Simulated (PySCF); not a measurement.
**Calculated NMR data**

All values are calculated (PySCF 2.14.0 with density-fitted response routines): PBE0/pcSseg-1 with gauge-including orbitals, geometry from GFN2-xTB. Averaged over atoms made equivalent by symmetry, fast rotation or ring inversion, one computed conformer, non-relativistic, no solvent.

Referencing at the same level of theory: ¹H, ¹³C against TMS. Splittings of carbon signals by F and P are missing where no couplings were computed. Where no couplings were computed, multiplicities follow the n + 1 count of equivalent neighbours, and m marks all less simple cases (inequivalent or close neighbours, rings, F or P nearby). Shifts are as computed. Against solution values, carbons near 30 ppm lie about +3 ppm off and those near 130 ppm about +5 ppm; carbons on Cl a further +6 ppm. Of 1211 compounds with measured shifts, 218 miss one by over three times the rms of a fit or turn the order of signals round; such compounds aren't used in these exercises. Carbons bonded to Cl come out too deshielded.

**1.** SMILES C=C(/C=C1/CC=N1)CF, C$_{7}$H$_{8}$FN. ¹H NMR (500 MHz, computed): δ 8.91 (t, 1H), 5.97 (m, 2H), 5.84 (m, 1H), 5.71 (m, 1H), 5.57 (m, 1H), 3.58 (m, 2H). ¹³C{¹H} NMR (computed): δ 191.8 (CH), 155.8 (C), 151.7 (C), 120.4 (CH), 120.3 (CH2), 88.8 (CH2), 45.1 (CH2).

**2.** `C1=C[C@@H]2C(c3ccco3)=C[C@H]12`, C$_{10}$H$_{8}$O. ¹H NMR (500 MHz, computed): δ 7.57 (m, 1H), 7.06 (m, 1H), 6.94 (m, 1H), 6.82 (d, 1H), 6.67 (m, 1H), 6.65 (m, 1H), 4.09 (m, 1H), 4.04 (m, 1H). ¹³C{¹H} NMR (computed): δ 157.8 (C), 155.1 (CH), 152.9 (C), 152.3 (CH), 148.2 (CH), 139.2 (CH), 117.9 (CH), 114.5 (CH), 51.8 (CH), 50.7 (CH).

**3.** `C=C/C(=C/C)C(=O)Cl`, C$_{6}$H$_{7}$ClO. ¹H NMR (500 MHz, computed): δ 6.49 (m, 1H), 6.01 (q, 1H), 5.79 (m, 1H), 5.75 (m, 1H), 2.10 (d, 3H). ¹³C{¹H} NMR (computed): δ 180.3 (C), 146.5 (C), 143.7 (CH), 142.7 (CH), 128.0 (CH2), 18.7 (CH3).

Time and hardware: 3 timed runs behind this (PBE0/pcSseg-1 NMR shielding; inputs of 15 to 19 atoms) needed 42 to 86 s of wall time each, on one thread of various Arm Neoverse and Intel Xeon processors. The hosts were shared with other jobs, which can slow a run.
